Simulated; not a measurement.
A set of 12 reactions (carbene extrusion), with CCSD(T)/CBS values in kJ/mol:

| reaction | ΔE |
| --- | --- |
| `CSCCN` → `[CH2]` (triplet) + `NCCS` | 431.6 |
| `C/C(F)=C/C(F)F` → `C/C(F)=C\F` + `[CH]F` | 430.4 |
| `O=COCCO` → `[CH2]` (triplet) + `O=COCO` | 413.1 |
| `CC(Cl)[SiH2]Cl` → `ClC[SiH2]Cl` + `[CH2]` (triplet) | 444.7 |
| `Cl[SiH2]CBr` → `[CH2]` (triplet) + `Cl[SiH2]Br` | 323.4 |
| `[CH3][SnH2][I]` → `[CH2]` (triplet) + `[SnH3][I]` | 474.0 |
| `C[SiH](N)[GeH3]` → `[CH2]` (triplet) + `N[SiH2][GeH3]` | 481.7 |
| `CCB(N)F` → `[CH2]` (triplet) + `CB(N)F` | 423.8 |
| `C[Si](C)(C)P` → `[CH2]` (triplet) + `C[SiH](C)P` | 480.5 |
| `CN[BH][SnH3]` → `N[BH][SnH3]` + `[CH2]` (triplet) | 408.9 |
| `C[O][Al]([F])[SiH3]` → `[CH2]` (triplet) + `[OH][Al]([F])[SiH3]` | 370.2 |
| `C=C(C)c1ccccc1` → `C=Cc1ccccc1` + `[CH2]` (triplet) | 444.8 |

Isolated molecules relaxed with PBE0-D4/def2-TZVP; ΔE leaves out vibrations. CCSD(T)/CBS is the MP2 limit (def2-TZVPP, def2-QZVPP) plus CCSD(T) − MP2 in def2-TZVPP, frozen cores. This one scheme is used for every species. Double bonds are as drawn, so ΔE can hold a change between cis and trans. DFT in def2-TZVPP. HSE06 is defined as in plane-wave codes. Triplets are unrestricted, without spin–orbit coupling. Elements past krypton have def2 core potentials. For Br, Ge, I, Sn outer-core shells are correlated without core-valence functions, which leaves a few kJ/mol of doubt a bond. Scalar relativity is left out up to krypton. One conformer a species, not always the lowest.

Question: Give the mean, mean absolute and largest difference (level minus CCSD(T)/CBS, kJ/mol) for: LDA (SPW92), B97M-V, PBE0-D4, HSE06-D4, ωB97M-V, BLYP, r2SCANh, BHLYP, LC-ωPBE, HF/def2-SVP, HF/def2-TZVPP, SCS-MP2/def2-TZVPP, CCSD(T)/def2-TZVPP, HF/def2-QZVPP. (Best estimate.)

Answer: the program gave:
| level | mean | mean absolute | largest |
| --- | --- | --- | --- |
| LDA (SPW92) | 71.0 | 71.0 | 76.0 |
| B97M-V | -0.9 | 2.7 | -13.6 |
| PBE0-D4 | -1.0 | 5.1 | 22.9 |
| HSE06-D4 | -0.8 | 4.8 | 22.6 |
| ωB97M-V | 1.4 | 2.5 | 5.4 |
| BLYP | -22.6 | 22.6 | -32.1 |
| r2SCANh | -23.0 | 27.0 | -32.9 |
| BHLYP | -26.0 | 26.0 | -35.4 |
| LC-ωPBE | -10.8 | 13.8 | -21.0 |
| HF/def2-SVP | -134.7 | 134.7 | -160.6 |
| HF/def2-TZVPP | -141.4 | 141.4 | -158.9 |
| SCS-MP2/def2-TZVPP | 2.2 | 2.4 | 5.9 |
| CCSD(T)/def2-TZVPP | -10.9 | 10.9 | -15.3 |
| HF/def2-QZVPP | -141.3 | 141.3 | -158.6 |

The largest T1 diagnostic in the set is 0.018, for `[CH]F` (customary mark 0.02).

CCSD(T)/CBS is a level of theory with its own doubt, and the functionals carry their triple-zeta basis error, so these figures describe this set and don't rank the functionals.

Wall-clock times of runs on species here (3 to 19 atoms): HSE06-D4/def2-TZVPP single point (2 runs), 2.5 to 2.8 s each on 2 threads; PBE0-D4/def2-TZVPP single point (26 runs), 0.5 to 7.5 s each on 2 to 4 threads, plus one NVIDIA H100 GPU for 2 of the runs; CCSD(T)/def2-QZVPP single point (2 runs), 5.5 to 8.5 s each on 2 threads; wB97M-V/def2-TZVPP single point (26 runs), 1.6 to 23 s each on 2 to 4 threads, plus one NVIDIA H100 GPU for 2 of the runs; PBE0-D4/def2-TZVP relaxation (26 runs), 2.4 to 76 s each on 2 to 4 threads, plus one NVIDIA H100 GPU for 2 of the runs; PBE0-D4/def2-TZVP vibrational analysis (25 runs), 1.9 s to 4.2 min each on 2 to 4 threads, plus one NVIDIA H100 GPU for one of the runs. They ran on various AMD EPYC, Arm Neoverse and Intel Xeon processors (where recorded). Some hosts and some GPUs were shared, so the times are rough. The program was a development build.
